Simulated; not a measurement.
Problem. The mean radii <r> (bohr) of the occupied orbitals of an atom or ion are listed with their occupations. Method: scalar-relativistic Kohn-Sham, PBE, spin-polarised, spherical densities, finite nucleus; Fermi nuclear charge, rms radius of each element as measured or else 0.836 A^(1/3) + 0.57 fm; computed with a radial shooting solver on a logarithmic mesh with Libxc functionals.

| orbital | occ. | <r> |
|---|---|---|
| 1s down | 1 | 0.01051 |
| 1s up | 1 | 0.01051 |
| 2s up | 1 | 0.04408 |
| 2s down | 1 | 0.04408 |
| 2p up | 3 | 0.04359 |
| 2p down | 3 | 0.04359 |
| 3s up | 1 | 0.1147 |
| 3s down | 1 | 0.1147 |
| 3p up | 3 | 0.1231 |
| 3p down | 3 | 0.1231 |
| 3d up | 5 | 0.1133 |
| 3d down | 5 | 0.1133 |
| 4s up | 1 | 0.2449 |
| 4s down | 1 | 0.2449 |
| 4p up | 3 | 0.2720 |
| 4p down | 3 | 0.2720 |
| 4d up | 5 | 0.2808 |
| 4d down | 5 | 0.2808 |
| 4f up | 7 | 0.2679 |
| 4f down | 7 | 0.2679 |
| 5s up | 1 | 0.4875 |
| 5s down | 1 | 0.4875 |
| 5p up | 3 | 0.5601 |
| 5p down | 3 | 0.5601 |
| 5d up | 5 | 0.6368 |
| 5d down | 5 | 0.6365 |
| 6s up | 1 | 1.025 |
| 6s down | 1 | 1.019 |
| 6p up | 3 | 1.279 |
| 6p down | 3 | 1.267 |
| 5f up | 7 | 0.8010 |
| 5f down | 7 | 0.7951 |
| 6d up | 4 | 1.752 |

Name the element and its charge. Open shells, if any, are filled with parallel spins first.

Solution. Z = 108, hassium, charge +4: Hs4+ in [Rn] 5f14 6d4. The 1s radius gives Z: for a bare nucleus <r> = (2 gamma + 1)/(2Z) with gamma = sqrt(1 - (Z/c)^2), 0.01033 bohr for Z = 108, and screening makes it slightly larger (0.01051 here). The occupations add up to 104, and the charge is Z minus that.

Timing: the calculation behind this took 0.35 s (wall time) on one thread (processor not recorded).
